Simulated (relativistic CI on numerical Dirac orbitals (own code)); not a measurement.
Method of calculation: Dirac-Coulomb-Breit CI, orbitals from a KLI potential per configuration, QED by a radiative potential, unscaled Slater integrals (own radial code, finite nucleus).

CI space (outside the closed core [Kr] 4d10): 4f¹⁴5s²5p⁴, 4f¹⁴5s5p⁵, 4f¹⁴5s²5p³5d, 4f¹⁴5p⁶, 4f¹⁴5s5p⁴5d, 4f¹³5s²5p⁵, 4f¹⁴5s²5p³5f, 4f¹⁴5s5p⁴5f, 4f¹⁴5s²5p³5g, 4f¹⁴5s²5p³6s, 4f¹⁴5p⁵5d, 4f¹⁴5s5p³5d², 4f¹⁴5s5p⁴5g, 4f¹³5s²5p⁴5d, 4f¹⁴5s²5p³6p, 4f¹⁴5s²5p²5d5f, 4f¹⁴5p⁵6s, 4f¹⁴5s5p⁴6s, 4f¹⁴5s²5p³6d, 4f¹⁴5s5p³5d6s, 4f¹⁴5s²5p²5d², 4f¹⁴5s²5p5d³, 4f¹⁴5s5p²5d³, 4f¹⁴5s²5p5d²5f, 4f¹⁴5s5p²5d²5f, 4f¹⁴5p⁴5d², 4f¹⁴5p³5d³, 4f¹³5p⁵5d², 4f¹⁴5p³5d²5f, 4f¹⁴5s²5p²5d6s, 4f¹⁴5s²5p5d²6s, 4f¹⁴5s5p²5d²6s, 4f¹⁴5s²5p5d5f6s, 4f¹⁴5s5p²5d5f6s, 4f¹⁴5p⁵5f, 4f¹³5p⁶5f, 4f¹⁴5s²5p²6s², 4f¹⁴5s²5p5d6s², 4f¹⁴5s5p²5d6s², 4f¹⁴5s²5p5f6s², 4f¹⁴5s5p²5f6s². Double excitations out of closed p, d and f shells are left out; levels of such configurations are missing from the list, as are those of other unlisted configurations, and high levels can miss mixing partners. These lack a partner that the ground configuration has and come out too high: 4f¹³5s²5p⁴5d, 4f¹⁴5s²5p³5g, 4f¹⁴5s5p⁴5g, 4f¹⁴5s²5p³6p, 4f¹⁴5s²5p³6d.

At this charge energies of transitions that change n are usually good to better than 1 %, and those within a shell (Δn = 0) to a few per cent.

Outline of the computed level scheme of At XX. Lowest level of each configuration: 4f¹⁴5s²5p⁴ ³P2 at 0.000 eV; 4f¹⁴5s²5p³5d ³F°2 at 78.601 eV; 4f¹⁴5s5p⁵ ³P°2 at 83.391 eV; 4f¹³5s²5p⁵ ³F4 at 130.879 eV.

Some strong electric-dipole decays among the lowest 45 levels: 4f¹⁴5s²5p³5d ³D°3 → 4f¹⁴5s²5p⁴ ³P2 (7.7e+11 s⁻¹); 4f¹⁴5s²5p³5d ³S°1 → 4f¹⁴5s²5p⁴ ³P2 (7.2e+11 s⁻¹); 4f¹⁴5s²5p³5d ³P°2 → 4f¹⁴5s²5p⁴ ³P2 (7.2e+11 s⁻¹); 4f¹⁴5s²5p³5d ¹P°1 → 4f¹⁴5s²5p⁴ ¹S0 (5.4e+11 s⁻¹); 4f¹⁴5s5p⁵ ¹P°1 → 4f¹⁴5s²5p⁴ ¹D2 (5.0e+11 s⁻¹); 4f¹⁴5s²5p³5d ¹D°2 → 4f¹⁴5s²5p⁴ ³P1 (3.4e+11 s⁻¹); 4f¹⁴5s²5p³5d ¹F°3 → 4f¹⁴5s²5p⁴ ¹D2 (2.9e+11 s⁻¹); 4f¹⁴5s²5p³5d ³D°1 → 4f¹⁴5s²5p⁴ ¹S0 (2.7e+11 s⁻¹).

LS names give the leading component of a level, which can be under half, so a name can repeat, a term be missing and a line seem to break the LS rules.

The calculation behind this needed 19 s on one thread of Arm Neoverse V2. The host was shared with other jobs, which can slow a run.
